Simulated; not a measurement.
## Which method gave which barrier?

Saddle point of CH8BNS, singlet (CH₅N ([CH3][NH2]) + BH₃S ([BH2][SH]) → CH₆BN ([BH2][NH][CH3]) + H₂S; bonds formed: S2–H5; dative contacts that become bonds: B1–N6; bonds broken: B1–S2, H5–N6), PBE0-D4/def2-TZVP structure:

```
12
angstrom
B -1.1223 -0.4548 -0.1507
S -0.5993 -1.3886 1.7776
H -0.8224 -1.2778 -0.9698
H -2.2819 -0.2131 0.0345
H -0.0768 -0.0614 1.3513
N -0.1846 0.7195 0.0279
C 1.0516 0.7706 -0.7296
H 0.5017 -2.0296 1.3530
H -0.6396 1.6193 0.0832
H 1.6046 -0.1605 -0.5827
H 0.8839 0.8838 -1.8067
H 1.6852 1.5926 -0.3879
```

Program: an electronic-structure code. Basis: def2-TZVPP, with def2-QZVPP for the basis limit. Cores are frozen in the correlated methods. B3LYP uses VWN-RPA correlation. Extrapolation: Hartree–Fock as exp(−7.88 √X), correlation as X^−2.97. Four methods, as single points on the PBE0-D4 structures, gave these electronic barriers from the start structure: 1.218, 1.357, 1.552, 1.809 eV.

(1) The methods were, in alphabetical order, B3LYP-D4, BHLYP-D4, BLYP-D4, HF. Which gave which? (Judge from chemistry; the calculation decides.)

T1 diagnostic: at most 0.012.

Results:

(1) The calculation gives: BLYP-D4 1.218; B3LYP-D4 1.357; BHLYP-D4 1.552; HF 1.809 eV. For comparison, CCSD(T) at an estimated basis limit (MP2 extrapolated from triple and quadruple zeta, plus CCSD(T) − MP2 in triple zeta) gives 1.491 eV.

Labels in which every atom is bracketed show which atoms are joined, not bond orders.

For scale, one of the runs: CCSD(T)/def2-TZVPP, 247 basis functions (an equivalent command: `dft run in.yaml --threads 4`). Hardware: 4 CPU threads, shared host. Wall time 93 s; peak host memory 5.1 GiB.
